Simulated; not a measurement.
Species: C$_{4}$H$_{5}$ (charge -1, singlet). SMILES: CC1=[C-]C1
Geometry: optimised at B3LYP-D3(BJ)/def2-TZVP.

Computed values are from the program. Conventions: valence correlation only, UHF/UKS for unpaired electrons, spin-orbit terms neglected. No relativistic terms. Basis-set limits of correlation are two-point, X^-3; Hartree-Fock from the larger set. [CCSD(T)-MP2]/basis is that difference in the basis named.

Task: What is the T1 diagnostic at CCSD/cc-pVQZ?

Result: 0.012.

Task: What is the highest harmonic wavenumber at B3LYP-D3(BJ)/def2-TZVP?

Result: 2990 cm⁻¹.

Task: What is the entropy, 298 K, 1 atm at B3LYP-D3(BJ)/def2-TZVP?

Result: 67.7 cal/(mol K), RRHO.

Task: What is the total energy at RI-MP2/CBS(aug-cc-pVTZ,aug-cc-pVQZ)+[CCSD(T)-MP2]/aug-cc-pVTZ?

Result: -155.0979 Eh.

Task: What is the zero-point energy at B3LYP-D3(BJ)/def2-TZVP, harmonic?

Result: 43.7 kcal/mol.
